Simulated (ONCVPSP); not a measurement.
## Cutoff test, hafnium, ONCV

| Quantity | Value |
| --- | --- |
| Element | Hf |
| Generator | ONCVPSP 4.0.1 |
| Type | optimised norm-conserving Vanderbilt (ONCV) |
| Functional | PBEsol |
| Relativity | fully relativistic |
| Frozen core | [Kr] 4d10 4f14 |
| Valence charge | 12 |
| Reference configuration | 5s2 5p6 5d2 6s2 |
| Partial waves | 5s+6s: rc 2.10 bohr, ncon 3, nbas 8, qcut 5.3 1/bohr, 2 projectors; 5p: rc 1.40 bohr, ncon 4, nbas 7, qcut 6 1/bohr, 1 projector; 5d: rc 3.15 bohr, ncon 5, nbas 10, qcut 4.7 1/bohr, 2 projectors, debl 1.7 Ha |
| Local potential | polynomial inside 1.40 bohr (lpopt 5, dvloc0 -1 Ha) |
| Core correction | Teter function fitted to the true core (icmod 2), fcfact 0.75 |

Open shells are filled in proportion to 2j + 1.

Q: For each optimised wave give the share of its norm inside rc, the residual kinetic energy above qcut (Ha) and the cutoffs (Ha) for errors of 10, 1, 0.1 and 0.01 mHa per electron.

A:

```tsv
wave	norm inside rc	residual KE	10 mHa	1 mHa	0.1 mHa	0.01 mHa
5s	0.982	2.4e-06	4.3	5.6	9.7	12.4
6s	0.106	1.0e-05	3.4	5.9	11.2	14.5
5p j=3/2	0.571	5.2e-03	15.6	55.8	73.7	98.0
5p j=1/2	0.665	5.2e-03	14.4	58.1	75.0	102.1
5d j=5/2	0.746	6.9e-06	6.4	8.2	9.5	11.6
d projector 2 j=5/2	0.214	1.1e-04	7.6	9.4	11.9	37.4
5d j=3/2	0.781	8.9e-06	6.5	8.3	9.7	12.0
d projector 2 j=3/2	0.216	1.4e-04	7.7	9.6	12.2	40.5
```

The occupied waves need 58 Ha and 75 Ha for 1 and 0.1 mHa. Note: no bound ghost flagged; GHOST(+) flagged for s at 86.5 eV. 1 of 4 tests not solved or not reliable.

Timing: the ONCVPSP run behind this took 9.9 s (wall time) on one thread (processor not recorded).
